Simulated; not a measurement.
Question: Fm49+, configuration [Kr] 4d10 4f5 (the NIST ground configuration). Calculated with a radial shooting solver on a logarithmic mesh with Libxc functionals: scalar-relativistic Kohn-Sham, r2SCAN, spin-polarised, spherical densities, finite nucleus; open shells are filled with parallel spins first (spin-orbit coupling, left out, can overturn this in heavy ions); meta-GGA in the generalised Kohn-Sham scheme; Fermi nuclear charge, rms radius 5.89 fm (estimated from 0.836 A^(1/3) + 0.57 fm). Some entries of the table are withheld. Estimate them.

orbital,occ.,eigenvalue (Ry),r(max) (bohr),<1/r> (bohr^-1)
1s down,1,-10655.17,0.006917,143.7
1s up,1,-10655.16,0.006917,143.7
2s up,1,-2195.227,0.04223,33.97
2s down,1,-2195.213,0.04223,33.98
2p up,3,-1796.821,0.03707,26.92
2p down,3,-1796.800,0.03706,26.92
3s up,1,-690.1047,0.1201,12.47
3s down,1,-689.1874,0.1200,12.49
3p up,3,-580.8451,0.1249,10.53
3p down,3,-579.8380,0.1248,10.54
3d up,5,-498.6631,0.1026,9.647
3d down,5,-497.8830,0.1025,9.660
4s up,1,-291.3207,0.2609,5.716
4s down,1,-290.0857,0.2611,5.698
4p up,3,-253.3778,0.2799,4.989
4p down,3,-252.2769,0.2801,4.973
4d up,5,-220.9929,0.2782,4.577
4d down,5,-219.8597,0.2785,4.561
4f up,5,-191.2688,(1),4.289
4f down,0,-189.8470,(2),4.279
5s up,0,-156.4683,0.4851,3.117
5s down,0,-155.7792,0.4860,3.111
5p up,0,(3),0.5232,2.792
5p down,0,(4),0.5244,2.784

Answer: 
(1) 4f up r(max) (bohr): 0.2309
(2) 4f down r(max) (bohr): 0.2313
(3) 5p up eigenvalue (Ry): -140.4905
(4) 5p down eigenvalue (Ry): -139.8427

Timing: the calculation behind this took 0.2 s of wall time on one thread (processor not recorded).
